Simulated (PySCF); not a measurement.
Geometry (Å), X unknown:
| atom | x | y | z |
| --- | --- | --- | --- |
| X1 | 0.02 | 0.02 | 0.00 |
| C2 | 0.00 | -0.01 | 2.21 |
| H3 | -0.44 | 0.90 | 2.61 |
| H4 | 1.01 | -0.11 | 2.62 |
| H5 | -0.59 | -0.86 | 2.58 |
| C6 | 0.01 | 0.02 | -2.21 |
| H7 | -1.02 | 0.02 | -2.59 |
| H8 | 0.51 | -0.87 | -2.61 |
| H9 | 0.51 | 0.90 | -2.61 |

Total charge 0, multiplicity 1, GFN2-xTB geometry.

GIAO shieldings of the other atoms, PBE, dyall-v2z on X and pcJ-1 elsewhere, two-component X2C with screened spin–orbit coupling, gas phase (PySCF).

```csv
atoms,spin-free (ppm),with spin–orbit (ppm)
C2/C6,184.2,177.7
H3/H4/H5/H7/H8/H9,31.56,31.51
```

The difference holds spin–orbit coupling.

What is X, and roughly what is its own shielding with spin–orbit coupling?

## Answers

X is cadmium (Cd); σ = 3973 ppm at X1. The compound is SMILES [CH3][Cd][CH3], C₂H₆Cd.

Timing: of two timed runs behind this (PBE/pcJ-1 Cd:dyall-v2z NMR shielding; inputs of 9 atoms), the shorter took 17 s of wall time and the longer 37 s, on one thread of Intel Xeon Platinum 8488C. The hosts were shared with other jobs, which can slow a run.
